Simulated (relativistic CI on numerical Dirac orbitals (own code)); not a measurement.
## Hs XXXVIII: sensitivity of the levels to the model

Base calculation: Dirac-Coulomb-Breit CI, orbitals from a KLI potential per configuration, model QED, unscaled Slater integrals.

Configuration list (outside the closed core [Kr] 4d10 4f14): 5s2.5p6.5d3, 5s2.5p6.5d2.5f, 5s2.5p5.5d4, 5s2.5p6.5d2.5g, 5s2.5p6.5d2.6s, 5s2.5p5.5d3.5f, 5s.5p6.5d4, 5s2.5p6.5d.5f.6s, 5s2.5p6.5d2.6p, 5s2.5p5.5d3.5g, 5s.5p6.5d3.5f, 5s2.5p6.5d.5f.5g, 5s2.5p6.5d.6s.6p, 5s2.5p6.5d2.6d, 5s.5p6.5d3.5g, 5s2.5p6.5d2.7s, 5s2.5p6.5d2.6g, 5s.5p6.5d3.6s, 5s2.5p6.5d2.7d, 5s2.5p6.5d2.8s, 5s2.5p6.5d2.8d, 5s2.5p6.5d.5f2, 5s2.5p6.5f3, 5s2.5p6.5f2.5g, 5s2.5p6.5f2.6s, 5s2.5p5.5d.5f3, 5s2.5p6.5d.6s2, 5s2.5p6.5f.6s2, 5s2.5p6.5g.6s2, 5s2.5p5.5d.5f.6s2, 5s2.5p6.5d.6p2, 5s2.5p6.5f.6p2, 5s2.5p6.5g.6p2, 5s2.5p6.6s.6p2, 5s2.5p5.5d.5f.6p2. Double excitations out of closed p, d and f shells are left out; levels of such configurations are missing from the list, as are those of other unlisted configurations, and high levels can miss mixing partners. These lack a partner that the ground configuration has and come out too high: 5s2.5p6.5d2.6p, 5s2.5p5.5d3.5g, 5s.5p6.5d3.5f, 5s2.5p6.5d2.6d, 5s.5p6.5d3.5g.

The lowest level and the first level of each name with at least 55 % of one term (blank where a level has no safe partner in the second run):

| Level | Base (cm⁻¹) | Shift (cm⁻¹) |
| --- | --- | --- |
| 5s2.5p6.5d3 4F_3/2 | 0 | 0 |
| 5s2.5p6.5d3 4F_5/2 | 235239 | 0 |
| 5s2.5p6.5d3 4P_1/2 | 263500 | +3 |
| 5s2.5p6.5d3 4F_7/2 | 494024 | +1 |
| 5s2.5p6.5d3 2P_1/2 | 526289 | +4 |
| 5s2.5p6.5d3 2H_11/2 | 531730 | +7 |
| 5s2.5p6.5d3 2F_7/2 | 552853 | +7 |
| 5s2.5p6.5d3 2D_3/2 | 607584 | +4 |
| 5s2.5p5.5d4 2I°_13/2 | 1790990 | +1137 |

At this charge energies of transitions that change n are usually good to better than 1 %, and those within a shell (Δn = 0) to a few per cent. Terms inside the open d or f shell come out 10 to 20 % too wide with unscaled integrals.

**Question.** One thing was changed in a second run, which moved the levels as shown. Which?
A. Breit term removed
B. QED terms removed
C. configuration mixing switched off
D. only the first 3 configurations
E. P86 correlation estimate

**Answer.** E. P86 correlation estimate. A correlation estimate moves all levels of a configuration together before mixing; mixed levels move by a weighted share.

LS names give the leading component of a level, which can be under half, so a name can repeat, a term be missing and a line seem to break the LS rules.

Run times: two timed runs behind this needed 15 s of wall time each, on one thread of Arm Neoverse V2. The hosts were shared with other jobs.
